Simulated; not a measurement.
A set of 12 reactions (hydrogenolysis), with CCSD(T)/CBS values in kJ/mol:

```
                                                      reaction      ΔE
               `[SiH3]C[Se][SiH3]` + H₂ → `C[Se][SiH3]` + SiH₄   -22.8
                   `CC(F)(CF)C(F)F` + H₂ → `CC(F)C(F)F` + `CF`   -37.6
                    `ClB1O[SiH2]S1` + H₂ → `B1O[SiH2]S1` + HCl    61.4
                             `CCCC(C)C` + H₂ → `CC(C)C` + `CC`   -61.2
      `[CH3][Al]([F])[SiH2]F` + H₂ → `[CH3][AlH][SiH2]F` + H–F   175.6
           `C[O][Ga]([SH])[SH]` + H₂ → `[SH][GaH][SH]` + CH₃OH    35.0
`[SiH3][O][AlH][O][SiH3]` + H₂ → `[AlH2][O][SiH3]` + `O[SiH3]`   150.5
                                 `C=CCCS` + H₂ → `C=CCC` + H₂S   -70.0
                       `C=CS[SiH2]N` + H₂ → `C=CS[SiH3]` + NH₃    38.6
          `[F][Sb]([SiH3])[Cl]` + H₂ → `[SiH3][SbH][Cl]` + H–F    21.4
                  `[SH][SnH2][SeH]` + H₂ → `[SH][SnH3]` + H₂Se    68.4
               `FC[S][SnH2][Cl]` + H₂ → `C[S][SnH2][Cl]` + H–F  -107.7
```

Program: an electronic-structure code. Geometries: PBE0-D4/def2-TZVP. ΔE: electronic, gas phase. CCSD(T)/CBS is the MP2 limit (def2-TZVPP, def2-QZVPP) plus CCSD(T) − MP2 in def2-TZVPP, frozen cores. This one scheme is used for every species. Functionals use def2-TZVPP. B3LYP here is the variant with VWN-RPA as its local correlation; programs differ in this. def2 core potentials past Kr. For Ga, Sb, Se, Sn outer-core shells are correlated without core-valence functions, which leaves a few kJ/mol of doubt a bond. Scalar relativity is left out up to krypton. One conformer a species, not always the lowest.

Problem. Give the mean, mean absolute and largest difference (level minus CCSD(T)/CBS, kJ/mol) for: r2SCAN-D4, B3LYP-D4, ωB97X-V, B2PLYP, PBE, r2SCAN, PBE0, HF/def2-TZVPP, SCS-MP2/def2-TZVPP, CCSD(T)/def2-TZVPP, HF/def2-QZVPP, HF/CBS(def2), MP2/CBS(def2), CCSD/CBS(def2). (Best estimate.)

Solution. The program gave:
```
             level   mean  mean absolute  largest
         r2SCAN-D4    3.9            5.5     16.0
          B3LYP-D4    0.7            4.9     13.9
           ωB97X-V   -1.1            4.9     14.0
            B2PLYP   -3.8            6.6    -13.1
               PBE   -4.4            9.0    -16.0
            r2SCAN    2.3            5.5     15.6
              PBE0   -8.4            9.3    -15.5
     HF/def2-TZVPP  -19.5           19.5    -32.8
SCS-MP2/def2-TZVPP   -1.2            3.4     -8.1
CCSD(T)/def2-TZVPP   -2.8            3.8    -13.1
     HF/def2-QZVPP  -18.8           18.8    -32.7
      HF/CBS(def2)  -18.7           18.7    -32.7
     MP2/CBS(def2)    5.8            6.8     12.7
    CCSD/CBS(def2)   -4.5            4.5     -6.6
```

The largest T1 diagnostic in the set is 0.014, for `[F][Sb]([SiH3])[Cl]` (customary mark 0.02).

CCSD(T)/CBS is a level of theory with its own doubt, and the functionals carry their triple-zeta basis error, so these figures describe this set and don't rank the functionals.

Wall-clock times of runs on species here (2 to 20 atoms): PBE0-D4/def2-TZVPP single point (35 runs), 0.05 to 12 s each on 2 to 4 threads, plus one NVIDIA H100 GPU for 2 of the runs; wB97X-V/def2-TZVPP single point (35 runs), 0.15 to 18 s each on 2 to 4 threads, plus one NVIDIA H100 GPU for 2 of the runs; CCSD(T)/def2-TZVPP single point (35 runs), 0.1 s to 8 min each on 2 to 4 threads, plus one NVIDIA H100 GPU for 5 of the runs; PBE0-D4/def2-TZVP vibrational analysis (28 runs), 0.15 s to 5.9 min each on 2 to 4 threads, plus one NVIDIA H100 GPU for one of the runs. They ran on various AMD EPYC, Arm Neoverse and Intel Xeon processors (where recorded). Some hosts and some GPUs were shared, so the times are rough. The program was a development build.
